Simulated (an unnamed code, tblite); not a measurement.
Forces on S-phenylthianthrenium hydroxide (C₁₈H₁₄OS₂) at its PBE-D4/def2-SVP geometry. Charge 0, multiplicity 1.

The xTB rows come from tblite. Single mean-field runs in def2-TZVP are fitted with def2-universal-jkfit.

GFN2-xTB (tblite), largest force 1.63 eV/Å:

```xyz
35
positions Å, forces eV/Å
O     2.926   -0.479   -0.275   -0.409    1.187    1.040
H     3.519    0.187    0.129   -0.370   -0.730   -0.518
C    -0.255   -3.923   -1.318    0.115    0.309    0.145
C    -0.962   -2.733   -1.552    0.241   -0.004    0.165
C    -0.524   -1.528   -0.983    0.217   -0.327    0.089
C     0.635   -1.531   -0.195   -0.189   -0.370   -0.264
S     1.226   -0.012    0.594    0.060   -0.343   -0.394
C    -0.500    0.326    1.482    0.130    0.016    0.329
C    -1.346   -0.702    1.933   -0.012    0.346    0.120
C    -2.347   -0.444    2.883    0.167    0.265   -0.160
C    -2.516    0.852    3.395    0.247   -0.020   -0.289
C    -1.684    1.890    2.955   -0.043   -0.255   -0.157
C    -0.673    1.614    2.014   -0.392   -0.598    0.231
S     0.422    2.951    1.548   -0.230   -0.221   -0.191
C     0.645    2.591   -0.176    0.151   -0.210   -0.808
C     0.537    3.637   -1.116    0.012   -0.241   -0.057
C     0.753    3.388   -2.475   -0.020   -0.281    0.224
C     1.079    2.091   -2.911    0.014    0.097    0.231
C     1.203    1.047   -1.988   -0.072    0.359    0.213
C     0.976    1.298   -0.625   -0.135    0.314   -0.368
C     1.367   -2.705    0.030   -0.391    0.006   -0.261
C     0.905   -3.907   -0.527   -0.080    0.244   -0.089
H    -0.607   -4.867   -1.761    0.212    0.587    0.278
H    -1.866   -2.738   -2.181    0.554   -0.009    0.385
H    -1.083   -0.595   -1.144    0.328   -0.541    0.082
H    -1.221   -1.728    1.553   -0.028    0.640    0.226
H    -2.998   -1.263    3.225    0.415    0.511   -0.205
H    -3.303    1.061    4.136    0.503   -0.136   -0.449
H    -1.814    2.916    3.330    0.133   -0.660   -0.211
H     0.272    4.643   -0.760    0.209   -0.622   -0.215
H     0.667    4.211   -3.200    0.057   -0.522    0.453
H     1.262    1.894   -3.978   -0.112    0.140    0.661
H     1.535    0.047   -2.295   -0.276    0.571    0.198
H     2.302   -2.651    0.601   -0.642   -0.070   -0.308
H     1.466   -4.837   -0.349   -0.360    0.565   -0.123
```

revPBE-D4/def2-TZVP (unnamed code), largest force 0.41 eV/Å:

```
O 0.122 0.225 0.203
H -0.065 -0.151 -0.105
C -0.020 -0.061 -0.025
C -0.068 0.024 -0.039
C -0.005 0.098 0.033
C -0.026 0.030 -0.032
S -0.384 0.004 -0.154
C 0.206 0.010 -0.028
C 0.037 -0.110 -0.076
C -0.037 -0.054 0.018
C -0.047 0.031 0.058
C -0.004 0.069 0.009
C -0.005 -0.064 -0.038
S -0.097 -0.185 -0.120
C 0.008 -0.102 -0.070
C -0.020 0.080 0.049
C -0.010 0.062 -0.032
C 0.022 -0.033 -0.077
C 0.019 -0.104 0.044
C -0.074 0.038 0.014
C 0.027 0.036 0.044
C 0.054 -0.079 0.012
H 0.096 0.256 0.119
H 0.245 -0.002 0.171
H 0.184 -0.281 0.065
H -0.026 0.322 0.108
H 0.174 0.221 -0.092
H 0.211 -0.055 -0.200
H 0.033 -0.285 -0.100
H 0.075 -0.279 -0.108
H 0.026 -0.223 0.197
H -0.048 0.056 0.289
H -0.145 0.308 0.072
H -0.301 -0.058 -0.152
H -0.155 0.255 -0.053
```

r2SCAN-D4/def2-TZVP (unnamed code), largest force 0.70 eV/Å:

```
O 0.150 0.524 0.432
H -0.283 -0.412 -0.270
C 0.044 0.089 0.050
C 0.062 0.008 0.044
C 0.052 -0.106 0.032
C -0.036 -0.190 -0.118
S -0.423 -0.080 -0.374
C 0.051 0.066 0.195
C -0.039 0.037 0.048
C 0.049 0.082 -0.021
C 0.076 -0.009 -0.066
C -0.010 -0.089 -0.032
C -0.141 -0.171 0.073
S -0.211 -0.350 -0.269
C 0.041 -0.077 -0.243
C 0.013 -0.050 -0.036
C 0.005 -0.076 0.086
C -0.005 0.014 0.075
C 0.015 0.092 0.046
C -0.011 0.213 -0.127
C -0.090 0.017 -0.071
C -0.043 0.047 -0.026
H 0.176 0.472 0.219
H 0.451 0.002 0.314
H 0.272 -0.456 0.086
H -0.060 0.513 0.193
H 0.323 0.407 -0.171
H 0.390 -0.102 -0.369
H 0.064 -0.505 -0.181
H 0.134 -0.497 -0.183
H 0.045 -0.411 0.363
H -0.088 0.099 0.535
H -0.202 0.494 0.128
H -0.490 -0.065 -0.270
H -0.282 0.467 -0.094
```

Wall times with 35 atoms in the input: r2SCAN-D4/def2-TZVP single point in the unnamed code, 10 s on one NVIDIA H100 GPU, with 2 threads; revPBE-D4/def2-TZVP single point in the unnamed code, 12 s on one NVIDIA H100 GPU, with 2 threads. They ran on 2 threads of AMD EPYC 7R13, plus one NVIDIA H100 GPU. The hosts and some GPUs were shared, and the unnamed code was a development build.
